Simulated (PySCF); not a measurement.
CH3, charge +1, singlet, at a GFN2-xTB geometry (a state made from the parent by changing its charge). Base run: PySCF with PBE0/6-31+G*.

Here is a job for PySCF.
```python
from pyscf import gto, scf, dft, solvent

mol = gto.M(
    atom='''
C     0.000000    0.000000    0.000000
H    -0.029199    1.102235   -0.007533
H     0.969176   -0.525803    0.007720
H    -0.939977   -0.576432   -0.000187
''',
    basis='6-31+g*',
    charge=1,
    spin=0,
    verbose=4,
)

mf = dft.RKS(mol)
mf.xc = 'pbe0'
mf.kernel()
mf.analyze()
```

Each row names what was changed in the base input (with any setting that the change needs).

| change | ΔE vs base (kcal/mol) | HOMO-LUMO gap (eV) |
|---|---|---|
| base | 0.000 | 8.73 |
| model = IEF-PCM; solvent = toluene; lebedev_order = 11 | -46.34 | 8.73 |
| model = IEF-PCM; solvent = methanol | -77.2 | 8.72 |
| model = C-PCM; solvent = toluene | -46.06 | 8.73 |
| model = IEF-PCM; solvent = toluene; vdw_scale = 1.0 | -55.00 | 8.72 |
| model = COSMO; solvent = toluene | -38.05 | 8.73 |
| model = IEF-PCM; solvent = toluene; r_probe = 0.5 | -36.88 | 8.74 |
| model = ddCOSMO; solvent = toluene | -42.82 | 8.76 |
| model = IEF-PCM; solvent = toluene; lebedev_order = 41 | -46.17 | 8.73 |
| model = IEF-PCM; solvent = toluene | -46.19 | 8.73 |
| model = IEF-PCM; solvent = toluene; vdw_scale = 1.1 | -50.12 | 8.73 |
| model = SS(V)PE; solvent = toluene | -45.34 | 8.73 |

The base is the gas phase, so ΔE is the electrostatic part of solvation at a fixed geometry, without cavity and dispersion terms.
